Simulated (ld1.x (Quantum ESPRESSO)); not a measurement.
Configuration tests for americium (TM)

Am (Z = 95), norm-conserving Troullier–Martins (Kleinman–Bylander form), made with ld1.x (Quantum ESPRESSO) 7.5 (Wu–Cohen, fully relativistic). Core [Rn], reference 5f7 6d0 7s1.5 7p0 (charge +0.5). Waves: 7s (bound): rc 2.95 bohr; 7p (bound, empty): rc 3.65 bohr; 6d (bound, empty): rc 4.10 bohr; 5f (bound): rc 1.20 bohr. Local part: all-electron potential smoothed inside 3.90 bohr (lloc = -1). Core correction: Bessel-smoothed model core, default radius (core density twice the valence density).

Open shells are filled in proportion to 2j + 1 (rel_dist='average').

Energies are relative to the spin-unpolarised reference configuration 5f7 6d0 7s1.5 7p0; without spin polarisation the order of configurations can differ from experiment. Not all tests gave a result: 3 of 7 tests not solved or not reliable.

**Question.** Give the all-electron excitation energy and the error of the potential for: 5f7 6d0 7s2 7p0; 5f8 6d0 7s0 7p0; 5f7 6d1 7s1 7p0; 5f7 6d1 7s0 7p0.

**Answer.**

```json
{"valence configuration": "5f7 6d0 7s2 7p0", "charge": "0", "ΔE all-electron (eV)": "-2.576", "error AE − PS (meV)": "-2.5"}
{"valence configuration": "5f8 6d0 7s0 7p0", "charge": "+1", "ΔE all-electron (eV)": "5.486", "error AE − PS (meV)": "-664"}
{"valence configuration": "5f7 6d1 7s1 7p0", "charge": "0", "ΔE all-electron (eV)": "0.135", "error AE − PS (meV)": "-7.8"}
{"valence configuration": "5f7 6d1 7s0 7p0", "charge": "+1", "ΔE all-electron (eV)": "6.147", "error AE − PS (meV)": "-14"}
```

Note: ghost state, extra bound levels that the all-electron valence spectrum of the same l lacks: p3/2 at -157.2 eV. A true bound ghost makes a file unfit for plane-wave use.

The calculation behind this took 4 s of wall time on one thread (processor not recorded).
